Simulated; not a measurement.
Species: CH3BO, SMILES `C(=O)B` (charge 0, multiplicity 1), formula CH3BO.

### Question
How many basis functions does frozen-core CCSD(T)/cc-pVTZ // TPSSh-D3(BJ)/def2-TZVP use, how many core orbitals are frozen, and how many electrons are correlated?

### Answer
132 basis functions and 3 frozen orbitals, which leaves 16 correlated electrons. Core time is of the order of seconds.
